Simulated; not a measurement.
The numbers below are computed, except where a source is named.
All-electron atom: U in [Rn] 5f3 7s2 7p1 (not the ground configuration).

Level of theory: scalar-relativistic Kohn-Sham, PBE, spin-polarised, spherical densities, finite nucleus; open shells are filled with parallel spins first (spin-orbit coupling, left out, can overturn this in heavy ions); Fermi nuclear charge, rms radius 5.8571 fm (a radial shooting solver on a logarithmic mesh with Libxc functionals).

Energy parts (Ry):
total: -55922.7728
kinetic: 65673.7291
electron-nucleus: -141459.3198
Hartree: 20805.9724
exchange-correlation: -943.1546

Orbitals (lengths in bohr, moments of r in powers of bohr):
| orbital | occ. | eigenvalue (Ry) | <r^2> | <r> | <1/r> |
|---|---|---|---|---|---|
| 1s up | 1 | -8520.100 | 0.0002620 | 0.01366 | 122.5 |
| 1s down | 1 | -8520.099 | 0.0002620 | 0.01366 | 122.5 |
| 2s up | 1 | -1593.405 | 0.003913 | 0.05733 | 28.89 |
| 2s down | 1 | -1593.405 | 0.003913 | 0.05733 | 28.89 |
| 2p up | 3 | -1324.875 | 0.003496 | 0.05340 | 24.15 |
| 2p down | 3 | -1324.874 | 0.003496 | 0.05340 | 24.15 |
| 3s up | 1 | -402.4743 | 0.02506 | 0.1479 | 10.65 |
| 3s down | 1 | -402.4553 | 0.02506 | 0.1479 | 10.66 |
| 3p up | 3 | -327.8767 | 0.02685 | 0.1521 | 9.319 |
| 3p down | 3 | -327.8569 | 0.02685 | 0.1521 | 9.320 |
| 3d up | 5 | -262.8969 | 0.02236 | 0.1383 | 8.647 |
| 3d down | 5 | -262.8816 | 0.02236 | 0.1383 | 8.647 |
| 4s up | 1 | -102.6842 | 0.1157 | 0.3203 | 4.649 |
| 4s down | 1 | -102.6715 | 0.1157 | 0.3203 | 4.649 |
| 4p up | 3 | -78.29781 | 0.1350 | 0.3449 | 4.093 |
| 4p down | 3 | -78.28733 | 0.1350 | 0.3449 | 4.092 |
| 4d up | 5 | -53.67234 | 0.1474 | 0.3580 | 3.697 |
| 4d down | 5 | -53.66096 | 0.1474 | 0.3580 | 3.697 |
| 4f up | 7 | -27.57359 | 0.1473 | 0.3546 | 3.353 |
| 4f down | 7 | -27.55528 | 0.1472 | 0.3546 | 3.353 |
| 5s up | 1 | -22.96126 | 0.4983 | 0.6679 | 2.093 |
| 5s down | 1 | -22.89723 | 0.4970 | 0.6670 | 2.096 |
| 5p up | 3 | -15.43765 | 0.6344 | 0.7520 | 1.805 |
| 5p down | 3 | -15.35065 | 0.6321 | 0.7506 | 1.810 |
| 5d up | 5 | -7.49618 | 0.8881 | 0.8844 | 1.495 |
| 5d down | 5 | -7.38317 | 0.8842 | 0.8823 | 1.500 |
| 5f up | 3 | -0.46873 | 2.620 | 1.452 | 0.9235 |
| 5f down | 0 | -0.34800 | 2.787 | 1.488 | 0.9107 |
| 6s up | 1 | -3.74379 | 2.403 | 1.467 | 0.8973 |
| 6s down | 1 | -3.61600 | 2.426 | 1.474 | 0.8926 |
| 6p up | 3 | -1.92159 | 3.642 | 1.800 | 0.7174 |
| 6p down | 3 | -1.82077 | 3.716 | 1.818 | 0.7093 |
| 7s up | 1 | -0.41952 | 16.98 | 3.886 | 0.3219 |
| 7s down | 1 | -0.37280 | 17.19 | 3.907 | 0.3209 |
| 7p up | 1 | -0.16029 | 33.56 | 5.441 | 0.2268 |
| 7p down | 0 | -0.11627 | 35.17 | 5.563 | 0.2226 |

The highest occupied level is 7p up at -2.181 eV. The configuration is held as typed, so some empty levels lie below it. The spin density at the nucleus is -8.57 e/bohr^3 (1s -0.09, 2s -0.62, 3s -5.80, 4s 5.78, 5s -26.69, 6s 18.49, 7s 0.36).

The calculation behind this took 0.45 s of wall time on one thread (processor not recorded).
